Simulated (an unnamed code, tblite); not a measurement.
Cost and result up the ladder for Cu(ox)(H2O)2 (C2H4CuO6) (13 atoms). Total charge 0; doublet. Geometry: PBE-D4/def2-SVP.

| atom | x (Å) | y (Å) | z (Å) |
| --- | --- | --- | --- |
| Cu1 | -0.350 | -0.479 | 1.034 |
| O2 | -0.489 | -0.810 | -1.131 |
| C3 | -0.180 | 0.230 | -1.782 |
| O4 | -0.570 | 0.781 | -2.793 |
| C5 | 1.112 | 1.044 | -0.968 |
| O6 | 2.080 | 1.281 | -1.663 |
| O7 | 0.790 | 1.221 | 0.243 |
| O8 | 1.340 | -0.438 | 2.185 |
| H9 | 1.643 | 0.366 | 1.686 |
| H10 | 1.990 | -1.129 | 1.950 |
| O11 | -2.327 | -0.909 | 0.724 |
| H12 | -2.133 | -1.035 | -0.242 |
| H13 | -2.906 | -0.124 | 0.756 |

The unnamed code on 4 threads of AMD EPYC 9R45 on a shared host; xTB runs through tblite. Times are rough, summed over both states, and most runs start from the orbitals of an earlier one. PBE0-D4/def2-TZVP serves as the yardstick here, not as an exact answer. The other state is a triplet.

The xTB rows come from tblite. HOMO above LUMO, or a gap near zero within one spin, warns that the state may not be the lowest or that an electron is smeared out. No other spin state of charge 0 was run. The order of the spin states hangs on the level: the singlet lies 0.21 eV below the triplet at PBE-D4/def2-TZVP, but 0.39 eV above it at PBE0-D4/def2-TZVP. The singlet is doubtful at PBE0-D4/def2-TZVP (restricted singlet with a triplet 0.39 eV lower at the same geometry).

Run but left out: LDA (SPW92)/def2-TZVP (charge +1 triplet: an occupied level 0.14 eV above an empty one).

Raw xTB energies of ions are shifted by several eV, and xTB has no spin-polarisation term.

```tsv
level	functions	wall time	vertical IE (eV)	difference from PBE0-D4/def2-TZVP (eV)	remarks
GFN2-xTB	45	–	14.32	5.42	–
GFN1-xTB	49	–	14.29	5.39	–
PBE-D4/def2-TZVP (with forces)	317	11 s	8.66	-0.23	gap within one spin near zero (+1 triplet), lower spin may lie lower (+1 triplet)
PBE0-D4/def2-TZVP	317	29 s	8.90	0.00	–
```
